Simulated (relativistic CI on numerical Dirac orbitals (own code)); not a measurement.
# Line list: Electric-dipole lines, Og⁴⁴⁺

Computed by Dirac-Coulomb-Breit CI, separate exchange-only KLI orbitals for each configuration, model QED (radiative potential, 1s self-energy scaled to tabulated hydrogen-like ionisation energies up to Z = 110 and extrapolated), unscaled Slater integrals (own radial code, finite nucleus).

Configurations in the expansion (outside the closed core [Kr] 4d10 4f14): 5s2 5p6 5d6, 5s2 5p6 5d5 5f, 5s2 5p5 5d7, 5s2 5p6 5d5 5g, 5s2 5p6 5d5 6s, 5s2 5p5 5d6 5f, 5s 5p6 5d7, 5s2 5p6 5d4 5f 6s, 5s2 5p6 5d5 6p, 5s2 5p5 5d6 5g, 5s 5p6 5d6 5f, 5s2 5p6 5d4 6s 6p, 5s2 5p6 5d5 7s, 5s2 5p6 5d5 8s, 5s2 5p6 5d4 6s2, 5s2 5p6 5d3 5f 6s2, 5s2 5p6 5d3 5g 6s2, 5s2 5p5 5d4 5f 6s2, 5p6 5d8, 5p5 5d9, 5p5 5d8 5f. Double excitations out of closed p, d and f shells are left out; levels of such configurations are missing from the list, as are those of other unlisted configurations, and high levels can miss mixing partners. These lack a partner that the ground configuration has and come out too high: 5s2 5p5 5d6 5g.

| λ vac (Å) | Lower | Upper | A (s⁻¹) | E lower (eV) | E upper (eV) |
| --- | --- | --- | --- | --- | --- |
| 38.177 | 5s2 5p6 5d6 5D_4 [5] | 5s2 5p6 5d5 5f 3G°_5 [379] | 2.44e+12 | 50.893 | 375.653 |
| 38.313 | 5s2 5p6 5d6 3F_4 [1] | 5s2 5p6 5d5 5f 3F°_4 [180] | 8.77e+12 | 0.000 | 323.608 |
| 38.369 | 5s2 5p6 5d6 3P_2 [2] | 5s2 5p6 5d5 5f 3P°_1 [187] | 6.85e+12 | 3.036 | 326.172 |
| 38.389 | 5s2 5p6 5d6 3G_5 [7] | 5s2 5p6 5d5 5f 3H°_6 [387] | 2.24e+12 | 54.017 | 376.982 |
| 38.393 | 5s2 5p6 5d6 5D_4 [5] | 5s2 5p6 5d5 5f 3G°_4 [365] | 4.28e+12 | 50.893 | 373.826 |
| 38.402 | 5s2 5p6 5d6 3P_2 [2] | 5s2 5p6 5d5 5f 3D°_3 [186] | 7.33e+12 | 3.036 | 325.897 |
| 38.404 | 5s2 5p6 5d6 3F_4 [1] | 5s2 5p6 5d5 5f 3H°_4 [178] | 1.92e+12 | 0.000 | 322.841 |
| 38.438 | 5s2 5p6 5d6 3F_4 [1] | 5s2 5p6 5d5 5f 3D°_3 [177] | 7.91e+12 | 0.000 | 322.560 |
| 38.466 | 5s2 5p6 5d6 5D_3 [4] | 5s2 5p6 5d5 5f 5D°_3 [363] | 3.40e+12 | 50.710 | 373.029 |
| 38.471 | 5s2 5p6 5d6 3F_4 [1] | 5s2 5p6 5d5 5f 3G°_5 [176] | 9.56e+12 | 0.000 | 322.276 |
| 38.482 | 5s2 5p6 5d6 3H_6 [8] | 5s2 5p6 5d5 5f 3I°_7 [382] | 1.03e+13 | 54.197 | 376.381 |
| 38.484 | 5s2 5p6 5d6 3P_0 [3] | 5s2 5p6 5d5 5f 3D°_1 [194] | 1.04e+13 | 11.143 | 333.313 |
| 38.484 | 5s2 5p6 5d6 3P_2 [2] | 5s2 5p6 5d5 5f 3P°_2 [185] | 8.57e+12 | 3.036 | 325.205 |
| 38.487 | 5s2 5p6 5d6 3G_5 [7] | 5s2 5p6 5d5 5f 3H°_6 [380] | 4.37e+12 | 54.017 | 376.165 |
| 38.488 | 5s2 5p6 5d6 5D_4 [5] | 5s2 5p6 5d5 5f 5D°_3 [363] | 3.69e+12 | 50.893 | 373.029 |
| 38.548 | 5s2 5p6 5d6 3G_5 [7] | 5s2 5p6 5d5 5f 3G°_5 [379] | 4.62e+12 | 54.017 | 375.653 |
| 38.772 | 5s2 5p6 5d6 3D_3 [10] | 5s2 5p6 5d5 5f 3G°_4 [389] | 4.51e+12 | 57.452 | 377.231 |
| 38.944 | 5s2 5p6 5d6 5D_3 [4] | 5s2 5p6 5d5 5f 5F°_4 [341] | 3.87e+12 | 50.710 | 369.078 |
| 38.993 | 5s2 5p6 5d6 5D_4 [5] | 5s2 5p6 5d5 5f 5F°_5 [338] | 5.74e+12 | 50.893 | 368.855 |
| 39.191 | 5s2 5p6 5d6 3H_6 [8] | 5s2 5p6 5d5 5f 3H°_6 [351] | 4.93e+12 | 54.197 | 370.555 |

Terms are leading LS components. Brackets give the number of a level in order of energy, since labels repeat. The list gives strong lines, with weight on those to low levels, without lines whose two gauges differ by over a factor of 2.5, among the lowest 400 of 10539 levels, so that lines to higher ones, which can be the strongest, are missing. Levels whose partners in the same complex of configurations lie outside the list can be far off, and so can their lines. Rates are taken at the computed energies, electric ones in the length gauge.

At this charge energies of transitions that change n are usually good to better than 1 %, and those within a shell (Δn = 0) to a few per cent.

LS names give the leading component of a level, which can be under half, so a name can repeat, a term be missing and a line seem to break the LS rules.

Run time: the run behind this needed 19 s of wall time on one thread of Arm Neoverse V1. The host was shared with other jobs.
